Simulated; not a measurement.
Trial structure: AlH4, start shape: seesaw.

```xyz
5

Al    -0.1492    -0.2584     0.0000
H     -0.1492    -0.2584     1.4919
H     -0.1492    -0.2584    -1.4919
H      1.3427    -0.2584     0.0000
H     -0.8951     1.0336     0.0000
```
Charge 0, spin multiplicity 2.

Problem. Does this structure survive relaxation with frozen-core CCSD(T)/def2-TZVP, unrestricted, and what comes out?

Solution. After 18 energy evaluations the energy has fallen by 1.48 eV and it ends as a complex of AlH3 + H (closest contact Al1···H5 2.2 Å), SMILES [AlH3].[H]. Against the intended bonding: No longer counted as bonds: Al1–H5 (1.49 → 2.25 Å). The end point (C3v): minimum.

Final geometry:
```xyz
5

Al     0.1678    -0.3943     0.0000
H     -0.5479    -0.7344     1.3708
H     -0.5479    -0.7344    -1.3708
H      1.6390     0.1908     0.0000
H     -0.7111     1.6723     0.0000
```

At the end point <S²> of the reference = 0.75. Which piece holds the spin is not read from the run. Bonds are judged by distance (1.2 times the sum of covalent radii, 1.32 for bridging hydrogen, 1.5 where pieces are held stiffly; atoms across a flat four-ring of two O, N, S or halogen bridges, and doubly bridged s-block atoms, are not joined).
